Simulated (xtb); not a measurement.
xtb input (GFN1-xTB):

```bash
xtb mol.xyz --gfn 1 --sp --chrg 1 --uhf 1
```
mol.xyz:
```
3

Be    -0.28147422     0.00597278     0.16614737
H      0.98409984    -0.59325155     0.40208507
H      0.14179705     0.56936044    -1.06667454
```

End of the output:

```
         :::::::::::::::::::::::::::::::::::::::::::::::::::::
         ::                     SUMMARY                     ::
         :::::::::::::::::::::::::::::::::::::::::::::::::::::
         :: total energy              -1.246914851653 Eh    ::
         :: gradient norm              0.040591623904 Eh/a0 ::
         :: HOMO-LUMO gap              2.976166687250 eV    ::
         ::.................................................::
         :: SCC energy                -1.254472292914 Eh    ::
         :: -> electrostatic           0.142579419554 Eh    ::
         :: repulsion energy           0.007771920050 Eh    ::
         :: dispersion energy         -0.000214478788 Eh    ::
         :: halogen bond corr.         0.000000000000 Eh    ::
         :: add. restraining           0.000000000000 Eh    ::
         :: total charge               1.000000000000 e     ::
         :::::::::::::::::::::::::::::::::::::::::::::::::::::

           -------------------------------------------------
          |                Property Printout                |
           -------------------------------------------------

    * Orbital Energies and Occupations

         #    Occupation            Energy/Eh            Energy/eV
      -------------------------------------------------------------
         1        2.0000           -0.7768180             -21.1383
         2        1.0000           -0.7153785             -19.4664 (HOMO)
         3                         -0.6060064             -16.4903 (LUMO)
         4                         -0.5431340             -14.7794
         5                         -0.3395066              -9.2384
         6                         -0.3116548              -8.4806
         7                         -0.1348742              -3.6701
         8                          0.2078699               5.6564
      -------------------------------------------------------------
                  HL-Gap            0.1093721 Eh            2.9762 eV
             Fermi-level           -0.7033953 Eh          -19.1404 eV

  Mulliken/CM5 charges         n(s)   n(p)   n(d)
     1Be    0.78731  0.82951   0.638  0.575  0.000
     2H     0.10634  0.08524   0.894  0.000  0.000
     3H     0.10634  0.08524   0.894  0.000  0.000

Wiberg/Mayer (AO) data.
largest (>0.10) Wiberg bond orders for each atom

 ---------------------------------------------------------------------------
     #   Z sym  total        # sym  WBO       # sym  WBO       # sym  WBO
 ---------------------------------------------------------------------------
     1   4 Be   1.444 --     3 H    0.722     2 H    0.722
     2   1 H    0.900 --     1 Be   0.722     3 H    0.177
     3   1 H    0.900 --     1 Be   0.722     2 H    0.177
 ---------------------------------------------------------------------------

Topologies differ in total number of bonds
Writing topology from bond orders to xtbtopo.mol

 dipole moment from electron density (au)
     X       Y       Z
  -1.1318   0.0240   0.6681  total (Debye):    3.341

           -------------------------------------------------
          | TOTAL ENERGY               -1.246914851653 Eh   |
          | GRADIENT NORM               0.040591623904 Eh/α |
Note: The following floating-point exceptions are signalling: IEEE_DENORMAL
normal termination of xtb
          | HOMO-LUMO GAP               2.976166687250 eV   |
           -------------------------------------------------

------------------------------------------------------------------------
------------------------------------------------------------------------
 total:
 SCF:
```
